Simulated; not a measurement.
Computed with an electronic-structure code on PBE0-D4/def2-TZVP structures; ΔE is electronic, products minus reactants. CCSD(T)/CBS adds triple-zeta CCSD(T) − MP2 to the extrapolated MP2 energy (def2 sets, frozen cores). DFT in def2-TZVPP. def2 core potentials past Kr. For Ge, Sn outer-core shells are correlated without core-valence functions, which leaves a few kJ/mol of doubt a bond. Scalar relativity is left out up to krypton. Each species was taken in one conformer, which may not be the lowest.

`[GeH3][SnH3]` + `OC(F)(F)F` → `FC(F)(F)[O][SnH3]` + GeH₄  (cleavage of the Sn–Ge bond)

`[GeH3][SnH3]`:

Cartesian coordinates in Å:
```
Ge -0.157 -0.060 1.309
Sn 0.152 0.058 -1.265
H -1.606 -0.440 1.658
H 0.159 1.301 1.951
H 0.783 -1.115 1.915
H -0.911 1.211 -1.940
H 1.753 0.505 -1.654
H -0.174 -1.460 -1.975
```

`OC(F)(F)F`:

Cartesian coordinates in Å:
```
O -0.329 1.027 -0.165
C 0.151 -0.224 -0.131
F 1.006 -0.413 0.883
F 0.784 -0.462 -1.264
F -0.820 -1.137 0.016
H -0.792 1.209 0.660
```

`FC(F)(F)[O][SnH3]`:

Cartesian coordinates in Å:
```
F 2.099 -1.206 0.992
C 1.115 -0.328 0.799
F 0.129 -0.636 1.686
F 1.581 0.878 1.182
O 0.698 -0.345 -0.441
Sn -1.133 0.312 -0.957
H -2.189 -0.962 -0.586
H -1.399 1.727 -0.060
H -0.900 0.559 -2.617
```

GeH₄:

Cartesian coordinates in Å:
```
Ge 0.000 0.000 0.000
H 0.108 0.680 -1.371
H -1.112 -1.056 -0.039
H -0.330 1.051 1.067
H 1.334 -0.675 0.343
```

CCSD(T)/CBS gives +0.05 eV.

**Question.** Another level gave +0.14 eV. Which?
A. CCSD/def2-TZVPP
B. B97M-V/def2-TZVPP
C. RPA@PBE/def2-TZVPP
D. PBE-D4/def2-TZVPP

**Answer.** D. PBE-D4 0.14, CCSD/def2-TZVPP 0.06, RPA@PBE/def2-TZVPP -0.02, B97M-V -0.10 eV.

Largest T1 diagnostic among the species: 0.013.

From r2SCAN to r2SCAN0 (25 % exact exchange), in def2-TZVPP and without D4, ΔE moves by +0.06 eV. Leaving LDA and LC-ωPBE aside and taking each functional with its dispersion term where it has one, the values, not all of them listed here, spread over 0.28 eV, from B97M-V to HSE06-D4. LDA lies +0.05 eV from PBE without D4. In def2-TZVPP, CCSD(T) changes the Hartree–Fock value by +0.09 eV (the triples alone add −0.01 eV) and MP2 changes it by +0.10 eV.

CCSD(T)/CBS has its own doubt, a few kJ/mol and more with outer-core shells, so smaller differences from it don't rank the levels.

Wall-clock times of runs on species here (5 to 9 atoms): PBE-D4/def2-TZVPP single point (4 runs), 0.8 to 2.7 s each on 2 to 4 threads; PBE0-D4/def2-TZVPP single point (4 runs), 0.7 to 3.5 s each on 2 to 4 threads; HSE06-D4/def2-TZVPP single point, 2.5 s on 2 threads; PBE0-D4/def2-TZVP relaxation (4 runs), 2.5 to 47 s each on 2 to 4 threads; CCSD(T)/def2-TZVPP single point (4 runs), 2.8 s to 6.6 min each on 2 to 4 threads; PBE0-D4/def2-TZVP vibrational analysis (4 runs), 17 s to 2.8 min each on 2 to 4 threads. The processor was Arm Neoverse V1 (where recorded). Some hosts were shared with other jobs. The program was a development build.
